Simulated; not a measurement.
`COC(=O)C(F)(F)F` + `O[SiH]` → `CO[SiH]` + `O=C(O)C(F)(F)F` at 600 K and 1 bar (substitution at a C–O bond).

Calculated with an electronic-structure code (gas phase, PBE0-D4/def2-TZVP geometries, no zero-point term in ΔE). CBS: MP2 limit from def2 TZ/QZ plus the TZ coupled-cluster correction, frozen cores. This one scheme is used for every species. Each species was taken in one conformer, which may not be the lowest.

```
          species  CCSD(T)/CBS energy (Eh)  H − E (kJ/mol)  S (J/(mol·K))
`COC(=O)C(F)(F)F`               -565.67592           244.7          475.0
         `O[SiH]`               -365.43832            81.5          278.0
        `CO[SiH]`               -404.67988           167.6          334.2
 `O=C(O)C(F)(F)F`               -526.42912           158.1          419.3
```

H − E and S are ideal-gas, rigid-rotor, harmonic terms from PBE0-D4/def2-TZVP, for one conformer and one mirror image of each species. 1 Eh = 2625.50 kJ/mol, R = 8.31446 J/(mol·K).

Problem. By hand: ΔE, ΔH, ΔS and ΔG.

Solution. ΔE = (-404.67988) + (-526.42912) − (-565.67592) − (-365.43832) = 0.00524 Eh = 13.8 kJ/mol. Δ(H − E) = 167.6 + 158.1 − 244.7 − 81.5 = -0.5, so ΔH = 13.3 kJ/mol. ΔS = 334.2 + 419.3 − 475.0 − 278.0 = 0.5 J/(mol·K). ΔG = 13.3 − 600 × (0.5)/1000 = 13.0 kJ/mol.

Problem. By hand: the equilibrium constant, and the temperature at which ΔG would vanish if ΔH and ΔS stayed fixed.

Solution. log₁₀ K = −ΔG/(RT ln 10) = -1.1. ΔG = 0 at ΔH/ΔS = 26600 K, far beyond where these terms or the molecules hold.

The number of gas molecules stays the same, so ΔS is small and ΔH decides. A doubt of 5 kJ/mol in ΔE shifts log₁₀ K by 0.4 here. Other conformers and mirror images would add mixing entropy, several J/(mol·K) or more a flexible species. Modes under 60 cm⁻¹, often nearly free rotors, make the harmonic entropy too high. These are equilibria of isolated gas molecules and say nothing of rates. Largest T1 diagnostic: 0.016 (customary marks: 0.02 for closed shells, 0.045 for open ones).

Wall-clock times of runs on species here (4 to 11 atoms): PBE0-D4/def2-TZVP relaxation (4 runs), 2.1 to 32 s each on 2 to 4 threads, plus one NVIDIA H100 GPU for one of the runs; PBE0-D4/def2-TZVP vibrational analysis (4 runs), 6 to 99 s each on 2 to 4 threads, plus one NVIDIA H100 GPU for one of the runs. They ran on AMD EPYC 7R13 or Arm Neoverse V2 (where recorded). Some hosts and some GPUs were shared, and the program was a development build.
